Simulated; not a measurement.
Program: an electronic-structure code.

Input:

```yaml
crystal:
  lattice:
    - [15.06, 0.0, 0.0]
    - [7.53, 10.649028, 0.0]
    - [0.0, 0.0, 20.099352]
  atoms:
    - { symbol: Ba, position: [0.0, 0.0, 0.0497528] }
    - { symbol: Ba, position: [0.3333333, 0.0, 0.0497528] }
    - { symbol: Ba, position: [0.6666667, 0.0, 0.0497528] }
    - { symbol: Ba, position: [0.0, 0.3333333, 0.0497528] }
    - { symbol: Ba, position: [0.3333333, 0.3333333, 0.0497528] }
    - { symbol: Ba, position: [0.6666667, 0.3333333, 0.0497528] }
    - { symbol: Ba, position: [0.0, 0.6666667, 0.0497528] }
    - { symbol: Ba, position: [0.3333333, 0.6666667, 0.0497528] }
    - { symbol: Ba, position: [0.6666667, 0.6666667, 0.0497528] }
    - { symbol: Ba, position: [-0.15750086, 0.37590018, 0.2322473] }
    - { symbol: Ba, position: [0.2064468, 0.30221399, 0.21136759] }
    - { symbol: Ba, position: [0.49258905, 0.34449089, 0.19816516] }
    - { symbol: Ba, position: [-0.15155076, 0.6650354, 0.205675] }
    - { symbol: Ba, position: [0.14982357, 0.65836965, 0.20234561] }
    - { symbol: Ba, position: [0.49548808, 0.67624473, 0.20759249] }
    - { symbol: Ba, position: [-0.1297037, 0.95066857, 0.21377554] }
    - { symbol: Ba, position: [0.14319624, 0.99595044, 0.21353797] }
    - { symbol: Ba, position: [0.50714189, 1.04157384, 0.19197353] }
    - { symbol: Ba, position: [0.01048858, -0.00870684, 0.38875936] }
    - { symbol: Ba, position: [0.31905697, 0.00706399, 0.38225797] }
    - { symbol: Ba, position: [0.67292262, 0.02952181, 0.40227965] }
    - { symbol: Ba, position: [-0.00310724, 0.3451346, 0.35902498] }
    - { symbol: Ba, position: [0.33108202, 0.32551479, 0.37756057] }
    - { symbol: Ba, position: [0.65705511, 0.36269983, 0.37949441] }
    - { symbol: Ba, position: [-0.01898222, 0.66920114, 0.39022225] }
    - { symbol: Ba, position: [0.35900626, 0.60378619, 0.35796476] }
    - { symbol: Ba, position: [0.67067235, 0.65940317, 0.37790698] }
    - { symbol: "N", position: [0.75601957, 0.35682113, 0.53054665] }
    - { symbol: H, position: [0.72954195, 0.44150168, 0.54197925] }
    - { symbol: H, position: [0.76437765, 0.31422407, 0.57574966] }
    - { symbol: H, position: [0.83432579, 0.3112781, 0.51299391] }
basis:
  ecutwfc: 420.0
kpoints:
  mp_grid: { grid: [1, 1, 1] }
hamiltonian:
  xc: pbesol
scf:
  occupations: { method: fermi_dirac, width: 0.1 }
  lower_state_search: "off"
  max_iter: 58
md:
  timestep: 0.5
  n_steps: 25
  ensemble: nve
  temperature: 1800.0
  initial_velocities: maxwell_boltzmann
  seed: 465890
  constraints: [{ sites: [0, 1, 2, 3, 4, 5, 6, 7, 8] }]
  friction: 0.01
```

Command:

```bash
$ dft run input.yaml --threads 4 --pin off --max-ram 10240MiB --backend cpu --events-out ev --progress --plain --runs-dir out
```

Q: What does the program answer?

A: The program refused the input.

```
Error: invalid value for `md.friction`: only applies to ensemble: nvt_langevin or npt_langevin — drop it or switch ensemble
```

Timing: the PBEsol dynamics run behind this (31 atoms in its input) lasted 0.03 s of wall time on 4 threads of Intel Xeon Platinum 8375C (Ice Lake). The host was shared, and the program was a development build.
